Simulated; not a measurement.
Results of a calculation; reference values are marked as such.
Ionisation ladder of polonium, from Po XLV to Po LXVI. Each ion is in the ground configuration listed by NIST, and IE = E(next ion) - E(this ion). Code: a radial shooting solver on a logarithmic mesh with Libxc functionals. Model: scalar-relativistic Kohn-Sham, LDA (Slater exchange, VWN5 correlation), spin-polarised, spherical densities, finite nucleus; open shells are filled with parallel spins first (spin-orbit coupling, left out, can overturn this in heavy ions); Fermi nuclear charge, rms radius 5.5628 fm.

species        configuration  E (hartree)  IE, Delta-SCF (eV)  -e(HOMO) (eV)     HOMO  <r> HOMO (bohr)  IE, NIST (eV)       kind  error (eV)
Po XLV              [Kr] 4d4  -20892.2028              2267.8         2237.0    4d up            0.351           2281     theory       -13.2
Po XLVI             [Kr] 4d3  -20808.8609              2332.5         2301.5    4d up            0.349           2345     theory       -12.5
Po XLVII            [Kr] 4d2  -20723.1417              2397.6         2366.4    4d up            0.347           2414     theory       -16.4
Po XLVIII           [Kr] 4d1  -20635.0316              2463.0         2431.6    4d up            0.345           2480     theory       -17.0
Po XLIX                 [Kr]  -20544.5196              2794.7         2764.2       4p            0.346           2740     theory       +54.7
Po L       [Ar] 3d10 4s2 4p5  -20441.8178              2859.2         2828.9  4p down            0.344           2803     theory       +56.2
Po LI      [Ar] 3d10 4s2 4p4  -20336.7452              2923.0         2893.1  4p down            0.343           2873     theory       +50.0
Po LII     [Ar] 3d10 4s2 4p3  -20229.3272              3003.4         2972.2    4p up            0.341           2938     theory       +65.4
Po LIII    [Ar] 3d10 4s2 4p2  -20118.9548              3069.3         3038.2    4p up            0.340           3194     theory      -124.7
Po LIV     [Ar] 3d10 4s2 4p1  -20006.1615              3134.4         3103.8    4p up            0.338           3268     theory      -133.6
Po LV          [Ar] 3d10 4s2  -19890.9755              3466.8         3436.6       4s            0.326           3450     theory       +16.8
Po LVI         [Ar] 3d10 4s1  -19763.5720              3540.3         3510.1    4s up            0.325           3524  semi-emp.       +16.1
Po LVII            [Ar] 3d10  -19633.4675              5837.2         5765.9       3d            0.150           5785     theory       +52.2
Po LVIII            [Ar] 3d9  -19418.9537              5987.4         5915.6  3d down            0.149           5930     theory       +57.4
Po LIX              [Ar] 3d8  -19198.9195              6138.6         6066.3  3d down            0.148           6084     theory       +54.6
Po LX               [Ar] 3d7  -18973.3292              6290.6         6218.0  3d down            0.147           6248     theory       +42.6
Po LXI              [Ar] 3d6  -18742.1528              6443.2         6370.4  3d down            0.146           6405     theory       +38.2
Po LXII             [Ar] 3d5  -18505.3684              6638.8         6563.4    3d up            0.145           6557     theory       +81.8
Po LXIII            [Ar] 3d4  -18261.3985              6797.1         6721.2    3d up            0.144           6856     theory       -58.9
Po LXIV             [Ar] 3d3  -18011.6111              6956.3         6880.0    3d up            0.143           7015     theory       -58.7
Po LXV              [Ar] 3d2  -17755.9718              7116.3         7039.7    3d up            0.142           7191     theory       -74.7
Po LXVI             [Ar] 3d1  -17494.4520              7276.9         7200.0    3d up            0.141           7350     theory       -73.1

Reference values: NIST Atomic Spectra Database (exp. = measured, semi-emp. = semi-empirical, theory = theoretical value adopted there). Errors are taken from the NIST values before rounding. The ionisation energy per charge of the ion left behind rises most, in proportion, at Po LVII ([Ar] 3d10), from 63.220 to 102.41 eV. Open shells are spherical and high-spin; term and fine-structure splittings are not resolved. Spin-orbit splitting is averaged out at the scalar-relativistic level.

Run times: 23 timed runs behind this took 0.1 to 0.17 s of wall time each (median 0.14 s), on one thread (processor not recorded).
